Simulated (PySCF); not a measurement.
Method: TPSSh-D3(BJ)/def2-TZVP // r2SCAN-D4/def2-SVP run with PySCF 2.14.0. All species are isolated molecules in the gas phase. One relaxed conformer stands for a flexible species; it need not be the lowest. 

Reference species: [Hf(OCH3)3(F)] (neutral, multiplicity 1).

| Property | Result |
|---|---|
| charge on the central atom (Mulliken) | 1.55 e |
| mean distance from the central atom to its bonded neighbours | 1.934 Å |
| LUMO | -0.20 eV |

Changed species: [Hf(OCH3)3(Cl)] (Y = Cl; the reference has Y = F).

**Question.** Predict the effect on the charge on the central atom (Mulliken), mean distance from the central atom to its bonded neighbours and LUMO.

**Answer.** the charge on the central atom (Mulliken) drops by 0.10 e, to 1.45 e; the mean distance from the central atom to its bonded neighbours increases by 0.109 Å, to 2.043 Å; the LUMO hardly moves.
